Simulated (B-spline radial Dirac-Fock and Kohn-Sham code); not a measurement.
## How the binding energies of Po²⁹⁺ add up

System: the Po²⁹⁺ ion, configuration 1s2 2s2 2p6 3s2 3p6 3d10 4s2 4p6 4d10 4f9; nuclear rms radius 5.5628 fm (A = 209).

Calculated with a radial finite-basis atomic code, using Dirac-Fock ΔSCF + Breit + QED. Correlation and solid-state effects are left out. Energies are counted from the vacuum level.

All terms are in eV, carry their sign (relaxation lowers the binding energy) and add up to the binding energy; ⟨r⟩ is the mean radius of the orbital in the initial state.

```
subshell  −ε (Koopmans)  relaxation    Breit      QED  binding energy  ⟨r⟩ (bohr)
       K        94677.4      -78.66  -350.62  -185.89         94062.3       0.016
      L1        18005.1      -40.50   -41.90   -29.10         17893.6       0.065
      L2        17314.6      -45.56   -69.10    -1.17         17198.8       0.053
      L3        14853.9      -41.13   -39.53    -3.43         14769.8       0.062
      M1         5137.1      -16.86    -8.31    -6.87          5105.1       0.168
      M2         4827.1      -18.06   -13.88    -0.49          4794.7       0.158
      M3         4264.9      -15.96    -7.51    -0.92          4240.5       0.175
      M4         3765.8      -18.85    -6.29     0.47          3741.2       0.152
      M5         3648.1      -18.10    -4.22     0.17          3626.0       0.157
      N1         1884.9       -3.54    -2.17    -1.88          1877.3       0.361
      N2         1747.5       -3.64    -3.54    -0.12          1740.2       0.361
      N3         1596.5       -2.94    -1.82    -0.24          1591.5       0.389
      N4         1372.3       -3.15    -1.35     0.11          1367.9       0.386
      N5         1342.8       -2.91    -0.83     0.04          1339.1       0.395
    N6,7         1059.5       -3.35    -0.12     0.08          1056.1       0.382
```

For the deepest level, K (1s), the Breit terms make up -0.373 % of the binding energy, QED -0.198 % and orbital relaxation -0.084 %.

Spin-orbit splittings: 2p 2429.0 eV, 3p 554.2 eV, 3d 115.2 eV, 4p 148.7 eV, 4d 28.81 eV.

Going to the tabulated ground configuration of the next ion removes an electron from N6,7 (4f), computed at 1056.1 eV. NIST lists 1060 ± 50 eV as the ionisation energy of this species (theoretical), +3.92 eV from the computed value, within the stated uncertainty.
